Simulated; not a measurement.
Results of a calculation; reference values are marked as such.
Correlation energies from several functionals, in hartree. Species: Bh [Rn] 5f14 6d5 7s2; Rf3+ [Rn] 5f14 7s1; Cs+ [Xe]. Code: a radial shooting solver on a logarithmic mesh with Libxc functionals. Model: non-relativistic Kohn-Sham, PBE, spin-polarised, spherical densities, point nucleus. Every spin shell is full or empty, so the densities are truly spherical. Functionals are evaluated on that one density, not self-consistently.

functional       Bh     Rf3+      Cs+
PW92        -11.543  -11.073  -5.2404
VWN5        -11.588  -11.116  -5.2627
Chachiyo    -11.424  -10.965  -5.1732
PBE         -6.9788  -6.6661  -2.9490
PBEsol      -7.7625  -7.4154  -3.3312
LYP         -5.9078  -5.6730  -2.7713
P86         -7.8097  -7.4560  -3.3439
OP (B88)    -5.8187  -5.5972  -2.6951
revTPSS     -7.0227  -6.7051  -2.9853
r2SCAN      -7.0528  -6.7341  -2.9562

Cost: 3 timed runs behind this needed 0.31 to 0.49 s of wall time each, on one thread (processor not recorded).
